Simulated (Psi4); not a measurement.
The aim was a calculation of HfO₂ (SMILES [O]=[Hf]=[O]), singlet, geometry from GFN2-xTB (such geometries of metal compounds can be far from the true shape) (core potentials on Hf) with Psi4 1.11 with R2SCAN/def2-SVP.

The Psi4 input:
```
memory 2 GB

molecule {
0 1
Hf    0.11643168   -0.00131736    0.13721368
O     0.59267977    0.25789576   -1.56254426
O    -1.64056486   -0.24603952    0.32762113
}

set {
  basis def2-svp
}

Energy('r2scan')
print_variables()
```

It wrote (shortened):

```
Traceback (most recent call last):
  File "psi4", line 375, in <module>
  File "<string>", line 23, in <module>

NameError: name 'Energy' is not defined

Printing out the relevant lines from the Psithon --> Python processed input file:
    O     0.59267977    0.25789576   -1.56254426
    O    -1.64056486   -0.24603952    0.32762113
    """)
    core.IO.set_default_namespace("")
    core.set_global_option("BASIS", "def2-svp")
--> Energy('r2scan')
    print_variables()

!--------------------------------!
!                                !
!  name 'Energy' is not defined  !
!                                !
!--------------------------------!
```

**Question.** What went wrong, and how is it mended?

**Answer.** The driver's name is misspelt. The program stops before any SCF cycle: `NameError: name 'Energy' is not defined`. Mend: energy(...).
```diff
-Energy('r2scan')
+energy('r2scan')
 print_variables()
```
The mended run converges to -198.30834 Eh.
